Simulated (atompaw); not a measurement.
## Pseudopotential generation for promethium (Pm): PAW (atompaw), PBE, scalar-relativistic.

promethium, PAW, made with atompaw 4.2.0.5 (PBE, scalar-relativistic). Core [Kr] 4d10 5s2, reference 4f4 5p6 5d1 6s2 6p0. Waves: 6s (bound): rc 3.00 bohr; 6s channel at 3.35 Ry: rc 3.00 bohr; 5p (bound): rc 2.30 bohr; 6p (bound, empty): rc 3.00 bohr; 5d (bound): rc 3.00 bohr; 5d channel at 0.1 Ry: rc 3.00 bohr; 4f (bound): rc 1.05 bohr; 4f channel at 0.15 Ry: rc 1.05 bohr. Local part: bessel scheme, radius 2.75 bohr. Core correction: smooth core density matched at 2.05 bohr. Augmentation charge: besselshape compensation charge, radius 2.90 bohr; PAW radius 3.00 bohr; waves and projectors: custom rrkj gramschmidtortho.

(1) Estimate the cutoffs (Ry, on a coarse ladder) from which the occupation-weighted sum of valence levels, in a spherical-Bessel basis at the reference potential, stays within 10 and 1 mRy of its value at 400 Ry.

(2) Does the potential have ghost states?

(3) Is the overlap operator S = 1 + Σ q|β⟩⟨β| positive definite (Bessel basis up to 400 Ry)?

(4) Which valence shell sets the plane-wave cutoff?

## Answers

(1) 160 Ry and 260 Ry.

(2) No extra level below or beside the all-electron valence levels (s, p, d, f tested). The logarithmic derivative shows an extra or strongly shifted pseudo pole above the reference energy (s near 0.41 Ry).

(3) Yes: its lowest eigenvalue is 0.06 (p channel).

(4) 4f: its level needs 180 Ry to come within 1 mRy, against 15 Ry for 5p.

Time and hardware: the atompaw run behind this took 20 s (wall time) on one thread (processor not recorded).
